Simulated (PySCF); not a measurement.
**31P chemical shifts**

Computational details: coordinates at the GFN2-xTB level, shieldings: GIAO PBE0/pcSseg-1, in PySCF 2.14.0 with density-fitted response routines (non-relativistic Hamiltonian, fast rotation and ring inversion assumed for equivalent nuclei, a single conformation, no solvent).

Shieldings were converted by a linear fit to measured shifts: 31P (scatter 18.1 ppm rms vs H3PO4, solution or neat liquid). A few per cent of atoms miss by over 2 rms, more outside the fitted compound classes.

Problem. Give the 31P shifts of `CCP(CC)CC`, `[SiH3]/C=C/[SiH2]P`, `CC(C)[P@@](C)(=O)O`.

Solution. 
```json
{"compound": "CCP(CC)CC", "environment": "phosphorus bonded to 3 C", "δ (ppm)": "-25.1"}
{"compound": "[SiH3]/C=C/[SiH2]P", "environment": "phosphorus bonded to Si, 2 H", "δ (ppm)": "-254.9"}
{"compound": "CC(C)[P@@](C)(=O)O", "environment": "phosphorus bonded to 2 C, 2 O", "δ (ppm)": "47.2"}
```

Problem. Order these by 31P shift, lowest first.
A. CCC[P@@](C)(=O)O
B. [SiH3]/C=C/[SiH2]P
C. CCP(CC)CC

Solution. B (-254.9 ppm, phosphorus bonded to Si, 2 H), C (-25.1 ppm, phosphorus bonded to 3 C), A (43.3 ppm, phosphorus bonded to 2 C, 2 O).

Run times: 6 timed runs behind this (PBE0/pcSseg-1 NMR shielding; inputs of 14 to 22 atoms) took 24 to 87 s of wall time each (median 49 s), on one thread of various Arm Neoverse and Intel Xeon processors (where recorded). Some hosts were shared with other jobs.
